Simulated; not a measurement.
All-electron atom: Fr4+ in [Xe] 4f14 5d10 6s1 6p3 7s1 (not the ground configuration). All-electron calculation, scalar-relativistic Kohn-Sham, PW91, spin-polarised, spherical densities, finite nucleus; open shells are filled with parallel spins first (spin-orbit coupling, left out, can overturn this in heavy ions); Fermi nuclear charge, rms radius 5.6951 fm. Program: a radial shooting solver on a logarithmic mesh with Libxc functionals.

Local quantities along the radius. ELF = 1/(1 + alpha^2) is the electron localisation function; alpha = (tau - tau_W)/tau_unif compares the Pauli kinetic energy density with that of the uniform gas (summed over spins); -r V(r) is the screened charge that the Kohn-Sham potential of spin up presents (atomic units); 4 pi r^2 rho is in e/bohr. tau is taken from the large components.

r (bohr)     ELF    alpha  -r V(r)  4 pi r^2 rho
0.0009189  1.000  0.02118    86.51         14.72
0.001078   1.000  0.02241    86.42         18.34
0.001255   0.999  0.02385    86.31         22.50
0.001461   0.999  0.02563    86.18         27.46
0.001715   0.999  0.02799    86.03         33.63
0.001997   0.999  0.03083    85.86         40.48
0.002343   0.999  0.03467    85.65         48.76
0.002728   0.998  0.03942    85.42         57.62
0.003175   0.998  0.04567    85.15         67.33
0.003726   0.997  0.05456    84.82         78.22
0.004338   0.996  0.06620    84.47         88.82
0.005091   0.993  0.08355    84.04         99.66
0.005926   0.989   0.1075    83.56         109.0
0.006899   0.980   0.1428    83.03         116.5
0.008096   0.962   0.2000    82.38         121.7
0.009426   0.925   0.2848    81.68         123.6
0.01106    0.847   0.4252    80.85         122.2
0.01288    0.717   0.6283    79.95         118.3
0.01499    0.549   0.9061    78.93         113.4
0.01759    0.401    1.223    77.73         109.6
0.02048    0.337    1.403    76.44         109.9
0.02403    0.362    1.328    74.94         116.5
0.02798    0.464    1.075    73.36         129.0
0.03257    0.600   0.8157    71.62         145.1
0.03822    0.708   0.6417    69.58         160.6
0.0445     0.743   0.5882    67.45         167.9
0.05222    0.697   0.6589    64.99         163.9
0.06079    0.567   0.8745    62.45         151.1
0.07077    0.410    1.200    59.71         137.4
0.08305    0.351    1.359    56.63         132.4
0.09668    0.442    1.124    53.56         140.6
0.1126     0.604   0.8092    50.34         154.3
0.1321     0.705   0.6472    46.79         159.2
0.1538     0.672   0.6981    43.30         144.8
0.1804     0.478    1.044    39.52         116.8
0.2101     0.306    1.507    35.88         96.75
0.2446     0.357    1.343    32.30         95.65
0.287      0.583   0.8464    28.61         107.2
0.3341     0.709   0.6410    25.20         110.6
0.3921     0.691   0.6690    21.86         94.70
0.4564     0.540   0.9236    18.99         68.73
0.5314     0.349    1.367    16.44         47.00
0.6236     0.339    1.395    14.10         36.00
0.7259     0.529   0.9433    12.20         32.51
0.8519     0.670   0.7015    10.43         28.56
0.9917     0.643   0.7448    9.005         22.17
1.155      0.517   0.9673    7.865         15.17
1.355      0.410    1.199    6.976         9.540
1.577      0.443    1.123    6.383         6.229
1.851      0.536   0.9312    5.908         4.056
2.155      0.496    1.007    5.522         2.604
2.508      0.346    1.375    5.200         1.604
2.944      0.288    1.571    4.966        0.9803
3.427      0.416    1.186    4.817        0.6191
4.022      0.666   0.7087    4.629        0.3322
4.682      0.832   0.4491    4.467        0.1417
5.45       0.909   0.3155    4.544       0.04435
6.396      0.938   0.2581    4.458      0.008391
7.446      0.918   0.2998    4.050     0.0009827

On this mesh the ELF has minima near r = 0.020, 0.083, 0.21, 0.62, 1.4, 2.9 bohr, which separate the shells, and maxima near 0.044 (0.74), 0.13 (0.70), 0.33 (0.71), 0.85 (0.67), 1.9 (0.54).

Self-consistent cycle (total energy in hartree, residual of the potential): 1: -24211.90458, 3e+01; 2: -24238.64186, 1e+01; 3: -24245.65326, 1e+00; 4: -24245.41589, 8e-01; 5: -24245.46200, 4e-02; 6: -24245.46940, 1e-02; 7: -24245.46948, 1e-03; 8: -24245.46949, 1e-03; 9: -24245.46950, 1e-05; 10: -24245.46950, 6e-06; 11: -24245.46950, 3e-06; 12: -24245.46950, 5e-07; 13: -24245.46950, 2e-08.

The calculation behind this took 0.31 s of wall time on one thread of Arm Neoverse V1. The host was shared with other jobs, which can slow a run.
